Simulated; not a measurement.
`CO[SiH2]OC` + H–F → `CO[SiH2]F` + CH₃OH  (ligand exchange at the Si–O bond)

Program: an electronic-structure code. Geometries: PBE0-D4/def2-TZVP. ΔE: electronic, gas phase. CCSD(T)/CBS adds triple-zeta CCSD(T) − MP2 to the extrapolated MP2 energy (def2 sets, frozen cores). This one scheme is used for every species. Functionals use def2-TZVPP. Each species was taken in one conformer, which may not be the lowest.

| level | ΔE (kJ/mol) |
| --- | --- |
| r2SCAN0-D4 | -42.7 |
| CCSD(T)/def2-SVP | -41.3 |

What does CCSD(T)/CBS give? (An estimate is asked.)

Computed: -39.5 kJ/mol. The listed levels differ from it by -3.2, -1.8 kJ/mol.

What do rigid-rotor, harmonic-oscillator terms from PBE0-D4/def2-TZVP frequencies (298.15 K, 1 bar) make of the CCSD(T)/CBS value? (An estimate is asked.)

The calculation gave: ΔZPE = +6.0 kJ/mol, ΔH = -36.7 kJ/mol, ΔS = 19 J/(mol·K), ΔG = -42.2 kJ/mol.

Largest T1 diagnostic among the species: 0.011.

The D4 term adds +8.8 kJ/mol with B3LYP and +5.0 kJ/mol with PBE0; it sums over pairs of atoms, weighted by their polarisabilities, and B3LYP, whose exchange is more repulsive, gets the larger term. In def2-TZVPP, CCSD(T) changes the Hartree–Fock value by +13.7 kJ/mol (the triples alone add +2.2 kJ/mol) and MP2 changes it by +15.9 kJ/mol. Leaving LDA and LC-ωPBE aside and taking each functional with its dispersion term where it has one, the values, not all of them listed here, spread over 9.6 kJ/mol, from B97M-V to revPBE-D4. LDA lies +8.2 kJ/mol from PBE without D4.

B3LYP here is the variant with VWN-RPA as its local correlation; programs differ in this.

CCSD(T)/CBS has its own doubt, a few kJ/mol and more with outer-core shells, so smaller differences from it don't rank the levels.

Wall-clock times of runs on species here (2 to 13 atoms): revPBE-D4/def2-TZVPP single point (4 runs), 0.15 to 8.5 s each; PBE0-D4/def2-TZVPP single point (4 runs), 0.15 to 3.3 s each; B97M-V/def2-TZVPP single point (4 runs), 0.45 to 11 s each; PBE0-D4/def2-TZVP vibrational analysis (4 runs), 1.2 s to 3.4 min each. They ran on 2 to 4 threads of Intel Xeon Platinum 8259CL (where recorded). Some hosts were shared, so the times are rough. The program was a development build.
